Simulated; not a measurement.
Reaction (formal exchange of groups at the Si–Zn bond): `[CH3][Zn][SiH2]Cl` + `CCF` → `FCC[SiH2]Cl` + `[CH3][ZnH]`

Program: an electronic-structure code. Geometries: PBE0-D4/def2-TZVP. ΔE: electronic, gas phase. CCSD(T)/CBS adds triple-zeta CCSD(T) − MP2 to the extrapolated MP2 energy (def2 sets, frozen cores). Functionals use def2-TZVPP. Scalar relativity is left out up to krypton. One conformer a species, not always the lowest.

| level | ΔE (eV) |
| --- | --- |
| PBE-D4 | 0.33 |
| ωB97X-V | 0.22 |
| PBE | 0.38 |
| r2SCAN | 0.27 |
| PBE0 | 0.35 |
| MP2/def2-TZVPP | 0.17 |
| MP2/def2-QZVPP | 0.20 |
| SCS-MP2/def2-QZVPP | 0.21 |

(1) What does CCSD(T)/CBS give? (An estimate is asked.)

Largest T1 diagnostic among the species: 0.014.

Results:

(1) The calculation gave: +0.26 eV. The listed levels differ from it by 0.07, -0.04, 0.12, 0.01, 0.09, -0.09, -0.06, -0.05 eV.

In def2-TZVPP, CCSD(T) changes the Hartree–Fock value by −0.08 eV (the triples alone add −0.01 eV) and MP2 changes it by −0.12 eV. The D4 term adds −0.08 eV with B3LYP and −0.04 eV with PBE0; it sums over pairs of atoms, weighted by their polarisabilities, and B3LYP, whose exchange is more repulsive, gets the larger term.

B3LYP here is the variant with VWN-RPA as its local correlation; programs differ in this.

CCSD(T)/CBS has its own doubt, a few kJ/mol, so smaller differences from it don't rank the levels.

Wall times of runs on species here (6 to 11 atoms): PBE-D4/def2-TZVPP single point (4 runs), 0.9 to 4.4 s each; CCSD(T)/def2-TZVPP single point (2 runs), 9.5 s to 4.9 min each. They ran on 2 to 4 threads of various AMD EPYC and Arm Neoverse processors (where recorded). Some hosts were shared, so the times are rough. The program was a development build.
